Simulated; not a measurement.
Ac65+, 24 electrons, occupied as [Ar] 3d6. Method: non-relativistic Kohn-Sham, PBE, spin-polarised, spherical densities, point nucleus; open shells are filled with parallel spins first (spin-orbit coupling, left out, can overturn this in heavy ions); relativity is left out, which matters for an element this heavy; computed with a radial shooting solver on a logarithmic mesh with Libxc functionals.

Unscreened Slater integrals over Kohn-Sham orbitals (cm^-1). They are taken over the spin-up orbitals.

integral     value
F0(3d,3d)  1434000
F2(3d,3d)   745480
F4(3d,3d)   483250
F0(3d,3p)  1303300
F2(3d,3p)   621160
G1(3d,3p)   633530
G3(3d,3p)   431800
F0(3d,3s)  1256000
G2(3d,3s)   444750
F0(3p,3p)  1227500
F2(3p,3p)   618560
F0(3p,3s)  1188400
G1(3p,3s)   754820
F0(3s,3s)  1157000

Derived for the open shells (J is the average intra-shell exchange parameter used in DFT+U). 3d: Racah B = F2/49 - 5 F4/441 = 9735 cm^-1, C = 35 F4/441 = 38350 cm^-1, C/B = 3.94, F4/F2 = 0.648, J = (F2 + F4)/14 = 87770 cm^-1.

The calculation behind this took 0.09 s (wall time) on one thread (processor not recorded).
